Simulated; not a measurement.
Ds0.375+, 109.625 electrons, occupied as [Rn] 5f14 6d8.625 7s1 (fractional occupations, a model configuration).

Method: Dirac Kohn-Sham, PBE, spin-unpolarised, spherical densities, finite nucleus; open shells are shared between the two j in proportion to 2j + 1; Fermi nuclear charge, rms radius 6.05 fm (estimated from 0.836 A^(1/3) + 0.57 fm); computed with a radial shooting solver on a logarithmic mesh with Libxc functionals.

Energy parts (hartree):
| part | energy |
|---|---|
| total | -45061.8055 |
| kinetic | 63026.9593 |
| electron-nucleus | -123587.3072 |
| Hartree | 16176.0292 |
| exchange-correlation | -677.4868 |

Orbitals (lengths in bohr, moments of r in powers of bohr; r(max) is where P^2 peaks):
1s1/2: occ. 2; eigenvalue (hartree) -6695.538; r(max) 0.005544
2s1/2: occ. 2; eigenvalue (hartree) -1348.062; r(max) 0.03588
2p1/2: occ. 2; eigenvalue (hartree) -1312.875; r(max) 0.02368
2p3/2: occ. 4; eigenvalue (hartree) -953.3060; r(max) 0.03533
3s1/2: occ. 2; eigenvalue (hartree) -359.1003; r(max) 0.1030
3p1/2: occ. 2; eigenvalue (hartree) -341.8240; r(max) 0.09384
3p3/2: occ. 4; eigenvalue (hartree) -255.2797; r(max) 0.1165
3d3/2: occ. 4; eigenvalue (hartree) -228.0205; r(max) 0.08817
3d5/2: occ. 6; eigenvalue (hartree) -212.8853; r(max) 0.09375
4s1/2: occ. 2; eigenvalue (hartree) -101.3035; r(max) 0.2282
4p1/2: occ. 2; eigenvalue (hartree) -92.87549; r(max) 0.2225
4p3/2: occ. 4; eigenvalue (hartree) -68.41328; r(max) 0.2640
4d3/2: occ. 4; eigenvalue (hartree) -55.23598; r(max) 0.2501
4d5/2: occ. 6; eigenvalue (hartree) -51.20642; r(max) 0.2609
4f5/2: occ. 6; eigenvalue (hartree) -33.89197; r(max) 0.2139
4f7/2: occ. 8; eigenvalue (hartree) -32.71600; r(max) 0.2185
5s1/2: occ. 2; eigenvalue (hartree) -25.64383; r(max) 0.4561
5p1/2: occ. 2; eigenvalue (hartree) -21.91727; r(max) 0.4608
5p3/2: occ. 4; eigenvalue (hartree) -15.03397; r(max) 0.5397
5d3/2: occ. 4; eigenvalue (hartree) -9.59102; r(max) 0.5597
5d5/2: occ. 6; eigenvalue (hartree) -8.60586; r(max) 0.5824
6s1/2: occ. 2; eigenvalue (hartree) -4.43452; r(max) 0.9143
6p1/2: occ. 2; eigenvalue (hartree) -3.13945; r(max) 0.9643
5f5/2: occ. 6; eigenvalue (hartree) -2.26196; r(max) 0.6348
5f7/2: occ. 8; eigenvalue (hartree) -2.06510; r(max) 0.6478
6p3/2: occ. 4; eigenvalue (hartree) -1.79733; r(max) 1.164
7s1/2: occ. 1; eigenvalue (hartree) -0.40493; r(max) 2.205
6d3/2: occ. 3.45; eigenvalue (hartree) -0.39264; r(max) 1.439
6d5/2: occ. 5.175; eigenvalue (hartree) -0.30113; r(max) 1.536

The highest occupied level is 6d5/2 at -8.194 eV. The density falls to 0.001 e/bohr^3 at r = 4.33 bohr. The electron density at the nucleus is 2.917e+07 e/bohr^3.

The run behind this took 0.22 s on one thread (processor not recorded).
